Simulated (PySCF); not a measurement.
**Cost of property runs on `[CH3][Cd][CH3]`, C2H6Cd**

Geometry (Å), atoms numbered from 1 in this order:
```xyz
9

Cd    0.0235   -0.0154   -0.0026
C     0.0061   -0.0331    2.1121
H    -0.4556    0.8862    2.5053
H     1.0264   -0.1007    2.5201
H    -0.5689   -0.8909    2.4947
C     0.0262    0.0155   -2.1178
H    -1.0025    0.0012   -2.5109
H     0.5582   -0.8563   -2.5295
H     0.5196    0.9240   -2.4972
```

Runs (PySCF with density-fitted X2C routines, SCF included, shared hosts):
```tsv
run	property	level	basis functions	hardware
1	NMR shieldings	PBE0/pcJ-1 (def2-TZVP on Cd), core potentials	154	1 thread of an Arm Neoverse V2, shared host
2	NMR shieldings	PBE0/pcJ-1 (dyall-v2z on Cd), spin–orbit X2C, unscreened	241	1 thread of an Arm Neoverse V2, shared host
3	NMR shieldings	PBE0/pcJ-1 (dyall-v2z on Cd), spin–orbit X2C	241	1 thread of an Arm Neoverse V2, shared host
4	NMR shieldings	PBE0/pcJ-1 (dyall-v2z on Cd), scalar X2C with spin-dependent field terms	241	1 thread of an Arm Neoverse V2, shared host
5	NMR shieldings	PBE0/pcJ-1 (dyall-v2z on Cd), non-relativistic	241	1 thread of an Arm Neoverse V2, shared host
6	NMR shieldings	PBE0/pcJ-1 (dyall-v2z on Cd), scalar X2C	241	1 thread of an Arm Neoverse V2, shared host
```

Question: Roughly how long does each take and how much memory does it need?

Answer: 
```tsv
run	wall time	peak memory (GiB)	scalar SCF cycles	cycles in spinor form
1	6.8 s	0.94	12	0
2	85 s	1.3	11	7
3	89 s	1.3	11	7
4	70 s	1.3	11	2
5	24 s	1.1	10	0
6	28 s	1.1	11	0
```

Times from shared hosts are rough.
